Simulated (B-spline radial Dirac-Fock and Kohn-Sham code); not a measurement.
# Relativistic shifts of the levels of Np¹¹⁺

System: Np¹¹⁺, 1s2 2s2 2p6 3s2 3p6 3d10 4s2 4p6 4d10 4f14 5s2 5p6 5d10 6s2 6p2.

Both columns are ΔSCF binding energies of the configuration average from a radial finite-basis atomic code: non-relativistic Hartree-Fock with a point nucleus, and Dirac-Fock with a finite nucleus and the Coulomb interaction alone, averaged over the two j levels with weights 2j+1.

```csv
shell,Hartree-Fock (eV),Dirac-Fock (eV),shift (eV),shift (%)
1s,103523.7,119614.0,+16090.34,+15.54
2s,18280.1,22725.4,+4445.23,+24.32
2p,17671.5,19201.6,+1530.07,+8.66
3s,4814.2,5957.7,+1143.47,+23.75
3p,4516.7,4953.9,+437.18,+9.68
3d,3966.9,3934.4,-32.54,-0.82
4s,1388.4,1698.7,+310.31,+22.35
4p,1249.4,1361.5,+112.11,+8.97
4d,992.3,978.2,-14.11,-1.42
4f,634.3,592.8,-41.45,-6.54
5s,448.2,524.0,+75.88,+16.93
5p,390.4,413.5,+23.13,+5.93
5d,287.2,280.2,-7.04,-2.45
6s,182.0,202.8,+20.87,+11.47
6p,163.3,169.4,+6.04,+3.70
```

Relativity binds 1s, 2s, 2p, 3s, 3p, 4s, 4p, 5s, 5p, 6s, 6p more strongly, among those listed most of all 2s in relative terms, and 3d, 4d, 4f, 5d more weakly, because the contracted s and p shells screen the nucleus better.

Values without a named source are computed, but for edge energies of neutral atoms, which are taken from tables.
